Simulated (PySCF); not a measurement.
All of these have the formula C3H10OSi2. The calculation used PySCF 2.14.0, density-fitted response routines, TDDFT CAM-B3LYP/def2-SVPD, vertical, gas phase, core orbitals frozen in the response. Geometries: GFN2-xTB; one conformer of each isolated species. Triplets are in the Tamm–Dancoff approximation.

**Question.** Rank by computed lowest triplet energy, highest first.
A. `C[SiH2]CC(=O)[SiH3]`
B. `[SiH3]O[SiH]1CCC1`
C. `[SiH3][SiH2]C1COC1`
D. `C[Si@@H]1CC[SiH2]O1`
E. `O[Si@H]1CCC[SiH2]1`
F. `C=C[Si@@H](C)O[SiH3]`

**Answer.** D (7.02 eV), B (6.72 eV), C (6.37 eV), E (5.38 eV), F (4.36 eV), A (2.92 eV).

```csv
SMILES,T1 (eV),f (S1),first f ≥ 0.01 (nm),α (au),gap (eV),S1 mainly
C[Si@@H]1CC[SiH2]O1,7.02,0.009,162,84.5,10.49,H→L (62%)
[SiH3]O[SiH]1CCC1,6.72,0.000,170,86.1,9.88,H→L (74%)
[SiH3][SiH2]C1COC1,6.37,0.002,167,92.6,9.57,H→L (54%)
O[Si@H]1CCC[SiH2]1,5.38,0.011,208,90.0,9.22,H→L (88%)
C=C[Si@@H](C)O[SiH3],4.36,0.005,173,89.2,9.95,H-1→L (74%)
C[SiH2]CC(=O)[SiH3],2.92,0.001,181,92.8,8.11,H→L (95%)
```

H and L stand for HOMO and LUMO.

- `C[Si@@H]1CC[SiH2]O1`: Löwdin shares by element: HOMO carbon 38% or more, silicon 25% (atoms not listed hold the other 37%); LUMO silicon 38%, carbon 15% or more (atoms not listed hold the other 47%).
- `[SiH3]O[SiH]1CCC1`: Löwdin shares by element: HOMO carbon 49% or more, silicon 18% or more, oxygen 11% (atoms not listed hold the other 21%); LUMO silicon 50%, hydrogen 10% or more, oxygen 9% (atoms not listed hold the other 32%).
- `[SiH3][SiH2]C1COC1`: Löwdin shares by element: HOMO oxygen 45%, carbon 27% (atoms not listed hold the other 28%); LUMO silicon 42%, hydrogen 18% or more (atoms not listed hold the other 40%).
- `O[Si@H]1CCC[SiH2]1`: Löwdin shares by element: HOMO silicon 45%, carbon 26% or more (atoms not listed hold the other 28%); LUMO silicon 42%, oxygen 18%, hydrogen 9% or more (atoms not listed hold the other 30%).
- `C=C[Si@@H](C)O[SiH3]`: Löwdin shares by element: HOMO carbon 67%, silicon 9% or more (atoms not listed hold the other 24%); LUMO carbon 64%, silicon 10% or more (atoms not listed hold the other 26%).
- `C[SiH2]CC(=O)[SiH3]`: S1 has the pattern of n→π* at C=O.

Run times: 6 timed runs behind this (TDDFT CAM-B3LYP/def2-SVPD; inputs of 16 atoms) took 46 to 93 s of wall time each (median 54 s), on one thread of various Arm Neoverse processors. The hosts were shared with other jobs, which can slow a run.
